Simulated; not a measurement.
Reactions of C2H3BClFS (`C=C(F)B(S)Cl`).

Gas-phase electronic energies from the program, PBE0-D4/def2-TZVP geometries. CCSD(T)/CBS adds triple-zeta CCSD(T) − MP2 to the extrapolated MP2 energy (def2 sets, frozen cores). This one scheme is used for every species, atoms too. DFT in def2-TZVPP. B3LYP here is the variant with VWN-RPA as its local correlation; programs differ in this. No spin–orbit coupling; open shells (•) take unrestricted orbitals. Spin–orbit coupling would lower the free atoms: a little for B, C, Cl, F, S. Each species was taken in one conformer, which may not be the lowest.

```json
{"reaction": "`C=C(F)B(S)Cl` + `BO` → `C=C(F)BO` + `SBCl`", "CCSD(T)/CBS(def2) (eV)": "-0.20"}
{"reaction": "`C=C(F)B(S)Cl` + H₂ → `C=C(F)BS` + HCl", "CCSD(T)/CBS(def2) (eV)": "0.52"}
{"reaction": "`C=C(F)B(S)Cl` + H₂ → `C=CB(S)Cl` + H–F", "CCSD(T)/CBS(def2) (eV)": "-1.11"}
{"reaction": "`C=C(F)B(S)Cl` + H₂ → `C=C(F)BCl` + H₂S", "CCSD(T)/CBS(def2) (eV)": "0.52"}
{"reaction": "`C=C(F)B(S)Cl` + H₂O → `C=C(O)F` + `SBCl`", "CCSD(T)/CBS(def2) (eV)": "?"}
{"reaction": "`C=C(F)B(S)Cl` + HCl → `SB(Cl)Cl` + `C=CF`", "CCSD(T)/CBS(def2) (eV)": "?"}
{"reaction": "`C=C(F)B(S)Cl` + `O[SiH3]` → `[SiH3]OB(S)Cl` + `C=CF`", "CCSD(T)/CBS(def2) (eV)": "-1.10"}
{"reaction": "`C=C(F)B(S)Cl` → B• + 2 C• + Cl• + F• + 3 H• + S•", "CCSD(T)/CBS(def2) (eV)": "36.78"}
{"reaction": "`C=C(F)B(S)Cl` + CH₃OH → `COB(S)Cl` + `C=CF`", "CCSD(T)/CBS(def2) (eV)": "-1.17"}
{"reaction": "`C=C(F)B(S)Cl` + H₂S → `SB(S)Cl` + `C=CF`", "CCSD(T)/CBS(def2) (eV)": "?"}
```

(1) Fill in the missing values. (Best estimate.)

Largest T1 diagnostic: 0.014, for `C=C(F)BS`.

Results:

(1) The program gave: `C=C(F)B(S)Cl` + H₂O → `C=C(O)F` + `SBCl`: +0.63 eV; `C=C(F)B(S)Cl` + HCl → `SB(Cl)Cl` + `C=CF`: -0.62 eV; `C=C(F)B(S)Cl` + H₂S → `SB(S)Cl` + `C=CF`: -0.52 eV.

Wall times of runs on species here (2 to 9 atoms): PBE0-D4/def2-TZVPP single point (20 runs), 0.05 to 6 s each; PBE0-D4/def2-TZVP vibrational analysis (17 runs), 0.15 s to 2.9 min each. They ran on 2 to 4 threads of various AMD EPYC and Arm Neoverse processors (where recorded). Some hosts were shared, and the program was a development build.
